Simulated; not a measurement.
Program: an electronic-structure code. Geometries: PBE0-D4/def2-TZVP. ΔE: electronic, gas phase. CBS: MP2 limit from def2 TZ/QZ plus the TZ coupled-cluster correction, frozen cores. This one scheme is used for every species. Functionals use def2-TZVPP. B3LYP here is the variant with VWN-RPA as its local correlation; programs differ in this. HSE06 is defined as in plane-wave codes. Each species was taken in one conformer, which may not be the lowest.

Reaction (cleavage of the B–Si bond): `B[SiH2]OC` + `BNC` → `BN(B)C` + `CO[SiH3]`

**Question.** Is it downhill or uphill in electronic energy at CCSD(T)/CBS, and by how much? (Best estimate.)

**Answer.** The calculation gave: Downhill: ΔE = -122.1 kJ/mol.

**Question.** What do these levels give: revPBE, PBE0, B3LYP, HSE06, RPA@PBE/def2-TZVPP, HF/def2-TZVPP? (An estimate is asked.)

**Answer.** The calculation gave: revPBE -102.8, PBE0 -111.7, B3LYP -117.7, HSE06 -111.8, RPA@PBE/def2-TZVPP -124.2, HF/def2-TZVPP -127.1 kJ/mol.

Largest T1 diagnostic among the species: 0.012.

At CCSD(T), def2-SVP lies −6.5 kJ/mol from the extrapolated value and def2-TZVPP −0.6 kJ/mol. Leaving LDA and LC-ωPBE aside and taking each functional with its dispersion term where it has one, the values, not all of them listed here, spread over 16.6 kJ/mol, from BHLYP-D4 to PBE-D4. LDA lies −8.6 kJ/mol from PBE without D4.

Wall times of runs on species here (9 to 11 atoms): CCSD(T)/def2-SVP single point (4 runs), 0.6 to 3.3 s each; BHLYP-D4/def2-TZVPP single point (4 runs), 0.85 to 2.9 s each; PBE0-D4/def2-TZVP relaxation (4 runs), 4.7 to 39 s each; PBE0-D4/def2-TZVP vibrational analysis (4 runs), 28 s to 2.2 min each. They ran on 2 to 4 threads of AMD EPYC 7R13 or Arm Neoverse V2 (where recorded). Some hosts were shared, and the program was a development build.
